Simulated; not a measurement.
I2+, configuration [Kr] 4d10 5s2 5p3.

All-electron calculation, Dirac Kohn-Sham, RPBE, spin-unpolarised, spherical densities, point nucleus; open shells fill j = l - 1/2 first. Program: a radial shooting solver on a logarithmic mesh with Libxc functionals.

Energy parts (Ry):
| part | energy |
|---|---|
| total | -14236.55879 |
| kinetic | 15091.21414 |
| electron-nucleus | -34525.75654 |
| Hartree | 5560.64927 |
| exchange-correlation | -362.66566 |

Orbitals (lengths in bohr, moments of r in powers of bohr; <r^-3> diverges for s and p1/2):
orbital,occ.,eigenvalue (Ry),<1/r>,<r^-3>,<r^2>,small-component weight
1s1/2,2,-2424.196,56.85,-,0.001004,3.81e-02
2s1/2,2,-375.6767,13.27,-,0.01613,8.15e-03
2p1/2,2,-352.5159,13.25,-,0.01193,8.17e-03
2p3/2,4,-330.5613,12.22,5230,0.01322,7.76e-03
3s1/2,2,-77.01489,4.732,-,0.1126,2.41e-03
3p1/2,2,-67.44860,4.641,-,0.1074,2.36e-03
3p3/2,4,-63.31613,4.387,1006,0.1155,2.24e-03
3d3/2,4,-46.48640,4.241,160.9,0.09719,2.12e-03
3d5/2,6,-45.61749,4.176,148.8,0.09954,2.09e-03
4s1/2,2,-14.74010,1.900,-,0.6185,6.89e-04
4p1/2,2,-11.40271,1.790,-,0.6802,6.26e-04
4p3/2,4,-10.59912,1.708,195.9,0.7302,5.91e-04
4d3/2,4,-5.23627,1.457,23.92,0.9728,4.50e-04
4d5/2,6,-5.10999,1.436,21.91,0.9969,4.41e-04
5s1/2,2,-2.62522,0.6952,-,3.968,1.27e-04
5p1/2,2,-1.84781,0.5982,-,5.276,9.62e-05
5p3/2,1,-1.75391,0.5738,22.85,5.674,8.99e-05

The highest occupied level is 5p3/2 at -23.863 eV. For comparison, the ionisation energy in NIST's Atomic Spectra Database is 29.57 eV (measured). In exact Kohn-Sham theory the highest level is minus the ionisation energy, but local and semilocal functionals leave it too shallow, through self-interaction and a potential that decays too fast; potentials with the right tail come closer. The density falls to 0.001 e/bohr^3 at r = 3.90 bohr. Summed over all electrons, <r^2> = 41.55 bohr^2, which gives a Langevin (diamagnetic) susceptibility term of -32.9 x 10^-6 cm^3/mol.

Beside tabulated values, note that spin-unpolarised runs miss the spin-polarisation part of the exchange energy of open shells.

The run behind this took 0.13 s of wall time on one thread (processor not recorded).
